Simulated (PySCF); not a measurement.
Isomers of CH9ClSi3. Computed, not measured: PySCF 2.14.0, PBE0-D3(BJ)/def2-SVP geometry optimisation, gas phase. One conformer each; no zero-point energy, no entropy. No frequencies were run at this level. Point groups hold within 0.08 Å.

Problem. Rank from lowest to highest electronic energy at this level (kJ/mol).
A. `[SiH3]C([SiH3])(Cl)[SiH3]`
B. `[SiH3:1][CH:2]([SiH3:3])[SiH2:4][Cl:5]` with Si1–C2–Si4–Cl5 38°
C. `[CH3:1][SiH2:2][SiH2:3][SiH2:4][Cl:5]` with C1–Si2–Si3–Si4 41°, Si2–Si3–Si4–Cl5 44°
D. `[SiH3:1][SiH:2]([SiH3:3])[CH2:4][Cl:5]` with Si1–Si2–C4–Cl5 52°
E. `[CH3:1][SiH2:2][Si@H:3]([SiH3:4])[Cl:5]` with C1–Si2–Si3–Si4 -59°
F. `[SiH3:1][SiH2:2][SiH2:3][CH2:4][Cl:5]` with Si1–Si2–Si3–C4 43°, Si2–Si3–C4–Cl5 52°

Solution. C (0.0), B (7.0), E (7.6), F (162.1), D (166.5), A (184.8).

As drawn, the lowest has an Si–Si bond, which the highest lacks. Neighbours about 10 kJ/mol apart or less (C[SiH2][SiH2][SiH2]Cl and [SiH3]C([SiH3])[SiH2]Cl; [SiH3]C([SiH3])[SiH2]Cl and C[SiH2][Si@H]([SiH3])Cl; [SiH3][SiH2][SiH2]CCl and [SiH3][SiH]([SiH3])CCl) can change places with a better method, another conformer or zero-point energy.

```csv
SMILES,E (Eh),E rel (kJ/mol),dipole (D),point group,"A, B, C (MHz)"
C[SiH2][SiH2][SiH2]Cl,-1371.24401,0.0,1.42,C1,"2240, 1174, 926.6"
[SiH3]C([SiH3])[SiH2]Cl,-1371.24136,7.0,1.50,C1,"2777, 1137, 845.7"
C[SiH2][Si@H]([SiH3])Cl,-1371.24112,7.6,2.35,C1,"1943, 1223, 812.1"
[SiH3][SiH2][SiH2]CCl,-1371.18226,162.1,1.37,C1,"2152, 1150, 916.5"
[SiH3][SiH]([SiH3])CCl,-1371.18060,166.5,1.38,C1,"2253, 1062, 770.1"
[SiH3]C([SiH3])([SiH3])Cl,-1371.17363,184.8,0.96,C3v,"1583, 1579, 1505"
```

Problem. How do the relative energies change in single points at PBE0/pcSseg-1 (no added dispersion term) on the same geometries?

Solution. 
```csv
SMILES,PBE0-D3(BJ)/def2-SVP (kJ/mol),PBE0/pcSseg-1 (kJ/mol),shift
C[SiH2][SiH2][SiH2]Cl,0.0,0.0,0.0
[SiH3]C([SiH3])[SiH2]Cl,7.0,10.6,+3.6
C[SiH2][Si@H]([SiH3])Cl,7.6,2.9,-4.7
[SiH3][SiH2][SiH2]CCl,162.1,160.9,-1.2
[SiH3][SiH]([SiH3])CCl,166.5,162.8,-3.7
[SiH3]C([SiH3])([SiH3])Cl,184.8,190.9,+6.1
```

Each column counts from its own lowest isomer. The lowest isomer stays, but the order above it changes; the largest shift is 6.1 kJ/mol.

Wall time of the runs with 14 atoms in the input: PBE0/pcSseg-1 NMR shielding (6 runs), 14 to 32 s each; PBE0-D3(BJ)/def2-SVP geometry optimisation (6 runs), 33 s to 3.2 min each. They ran on one thread of various Arm Neoverse processors (where recorded). This isn't a like-for-like benchmark. Some hosts were shared with other jobs, which can slow a run.
